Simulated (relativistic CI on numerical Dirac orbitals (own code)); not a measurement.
**Sensitivity of the levels of Md31+ to α and to the nuclear radius**

Method of calculation: Dirac-Coulomb-Breit CI, KLI orbitals optimised for each configuration, derivatives by finite differences, unscaled Slater integrals, QED left out (own radial code, finite nucleus).

Configuration list (outside the closed core [Kr] 4d10 4f14 5s2): 5p⁶5d², 5p⁶5d5f, 5p⁵5d³, 5p⁶5f², 5p⁶5d6s, 5p⁶5d6p, 5p⁶5f6s. Double excitations out of closed p, d and f shells are left out; levels of such configurations are missing from the list, as are those of other unlisted configurations, and high levels can miss mixing partners.

With x = (α/α₀)² − 1 an excitation energy changes as ω = ω₀ + qx; K = 2q/ω₀ is the relative enhancement. Terms are leading LS components, so labels can repeat. The field-shift factor is F = δν/δ⟨r²⟩ for the transition from the lowest level.

Lowest level 5p⁶5d² ³F2.

| Level | ω₀ (cm⁻¹) | q (cm⁻¹) | K | F (GHz/fm²) |
| --- | --- | --- | --- | --- |
| 5p⁶5d² ³P0 | 47904 | 3989 | 0.167 | 2.39 |
| 5p⁶5d² ³F3 | 161520 | 171400 | 2.12 | 29.9 |
| 5p⁶5d² ³P2 | 183539 | 170700 | 1.86 | 31.4 |
| 5p⁶5d² ³P1 | 191222 | 171800 | 1.8 | 31.4 |
| 5p⁶5d² ¹G4 | 193753 | 173500 | 1.79 | 31.7 |
| 5p⁶5d² ³F4 | 341907 | 341300 | 2 | 60.8 |
| 5p⁶5d² ¹D2 | 357668 | 343300 | 1.92 | 62.9 |
| 5p⁶5d² ¹S0 | 407648 | 340000 | 1.67 | 63.8 |
| 5p⁵5d³ ³D°2 | 1030697 | 67380 | 0.131 | 82.2 |
| 5p⁵5d³ ⁵D°1 | 1041861 | 75500 | 0.145 | 83.2 |
| 5p⁵5d³ ⁵D°0 | 1050401 | 68050 | 0.13 | 83 |
| 5p⁵5d³ ³F°3 | 1061764 | 66440 | 0.125 | 83 |
| 5p⁵5d³ ⁵F°3 | 1167459 | 233600 | 0.4 | 112 |

At this charge energies of transitions that change n are usually good to better than 1 %, and those within a shell (Δn = 0) to a few per cent. Terms inside the open d or f shell come out 10 to 20 % too wide with unscaled integrals.
